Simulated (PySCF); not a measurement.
C3H6FNSi, SMILES C(=C[SiH3])=C(F)N.

The structure is a stationary point at PBE0-D3(BJ)/def2-SVP. The structure was generated by enumeration; whether it is a known compound was not checked. The values are those of a single conformer.

Vertical ionisation energy (IE) and electron affinity (EA) in eV. Rows of orbital energies are one-electron estimates. Where ΔSCF, EOM or ADC give a negative EA the extra electron is unbound and the value depends on the basis.

| level | IE | EA |
|---|---|---|
| −ε(HOMO), −ε(LUMO), M06-2X/def2-TZVP (PySCF) | ___ | ___ |
| −ε(HOMO), −ε(LUMO), PBE/def2-TZVP (PySCF) | 5.04 | 1.78 |

Q: Fill in the missing entries. (The exact figures need the calculation; the answer reports its results.)

A: 
- −ε(HOMO), −ε(LUMO), M06-2X/def2-TZVP (PySCF), IE: 7.39
- −ε(HOMO), −ε(LUMO), M06-2X/def2-TZVP (PySCF), EA: -0.10
